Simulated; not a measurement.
Isolated molecules relaxed with PBE0-D4/def2-TZVP; ΔE leaves out vibrations. CCSD(T)/CBS is the MP2 limit (def2-TZVPP, def2-QZVPP) plus CCSD(T) − MP2 in def2-TZVPP, frozen cores. Double bonds are as drawn, so ΔE can hold a change between cis and trans. Functionals use def2-TZVPP. B3LYP here is the variant with VWN-RPA as its local correlation; programs differ in this. For Br, Ge outer-core shells are correlated without core-valence functions, which leaves a few kJ/mol of doubt a bond. Scalar relativity is left out up to krypton. Each species was taken in one conformer, which may not be the lowest.

Reaction (formal exchange of groups at the Al–C bond): `C/[C]([AlH2])=C\F` + `[GeH3][CH2]CBr` → `[AlH2][CH2][CH2][GeH3]` + `C/C(Br)=C\F`

`C/[C]([AlH2])=C\F`:

Cartesian coordinates in Å:
```
C 1.364 0.539 0.217
C -0.050 0.045 0.101
Al -0.754 -1.032 -1.347
C -0.966 0.323 1.024
F -0.715 1.056 2.122
H 2.069 -0.297 0.224
H 1.527 1.127 1.122
H 1.632 1.159 -0.643
H 0.179 -1.473 -2.552
H -2.284 -1.449 -1.274
H -2.003 0.002 1.008
```

`[GeH3][CH2]CBr`:

Cartesian coordinates in Å:
```
Ge -0.034 1.527 -0.429
C 0.334 -0.409 -0.452
C -0.234 -1.093 0.758
Br 0.122 -3.021 0.751
H 0.593 2.162 0.824
H 0.565 2.178 -1.685
H -1.553 1.769 -0.402
H 1.416 -0.547 -0.503
H -0.092 -0.823 -1.368
H 0.202 -0.733 1.688
H -1.318 -1.011 0.817
```

`[AlH2][CH2][CH2][GeH3]`:

```xyz
13

Al   -0.727    2.168    1.186
C     0.093    0.862   -0.028
C    -0.238   -0.608    0.243
Ge    0.630   -1.835   -1.021
H    -0.435    3.721    1.001
H    -1.685    1.678    2.358
H     1.180    1.026   -0.004
H    -0.191    1.141   -1.053
H     0.064   -0.903    1.252
H    -1.316   -0.786    0.192
H     2.159   -1.663   -0.938
H     0.185   -1.493   -2.457
H     0.282   -3.309   -0.733
```

`C/C(Br)=C\F`:

Cartesian coordinates in Å:
```
C 0.562 0.474 0.892
C -0.287 -0.377 0.024
Br -1.205 -1.798 0.868
C -0.466 -0.241 -1.279
F 0.144 0.738 -1.959
H -0.036 0.941 1.678
H 1.038 1.256 0.299
H 1.338 -0.123 1.378
H -1.089 -0.870 -1.901
```

```csv
level,ΔE (kJ/mol),difference from CCSD(T)/CBS
PBE-D4,38.2,-3.2
PBE0-D4,39.4,-2.0
B3LYP-D4,41.7,0.3
ωB97X-V,40.3,-1.1
ωB97M-V,40.2,-1.2
B2PLYP,43.3,1.9
PBE,39.1,-2.3
PBE0,40.1,-1.3
B3LYP,43.0,1.6
HF/def2-TZVPP,51.3,9.9
SCS-MP2/def2-TZVPP,41.6,0.2
CCSD(T)/def2-TZVPP,41.1,-0.3
MP2/def2-QZVPP,41.1,-0.3
SCS-MP2/def2-QZVPP,41.9,0.5
HF/CBS(def2),51.4,10.0
CCSD/CBS(def2),41.6,0.2
CCSD(T)/CBS,41.4,0
```

Largest T1 diagnostic among the species: 0.012.

In def2-TZVPP, CCSD(T) changes the Hartree–Fock value by −10.1 kJ/mol (the triples alone add −0.2 kJ/mol) and MP2 changes it by −10.3 kJ/mol.

CCSD(T)/CBS has its own doubt, a few kJ/mol and more with outer-core shells, so smaller differences from it don't rank the levels.

Wall times of runs on species here (9 to 13 atoms): PBE-D4/def2-TZVPP single point (4 runs), 2.4 to 4.6 s each on 2 to 4 threads; B3LYP-D4/def2-TZVPP single point (4 runs), 4.2 to 9.5 s each on 2 to 4 threads; B97M-V/def2-TZVPP single point, 10 s on 4 threads; wB97M-V/def2-TZVPP single point (4 runs), 11 to 23 s each on 2 to 4 threads; PBE0-D4/def2-TZVP relaxation (4 runs), 24 to 68 s each on 2 to 4 threads, plus one NVIDIA H100 GPU for one of the runs; CCSD(T)/def2-TZVPP single point (4 runs), 17 s to 4.8 min each on 2 to 4 threads, plus one NVIDIA H100 GPU for one of the runs. They ran on AMD EPYC 7R13 or Arm Neoverse V1 (where recorded). Some hosts and some GPUs were shared with other jobs. The program was a development build.
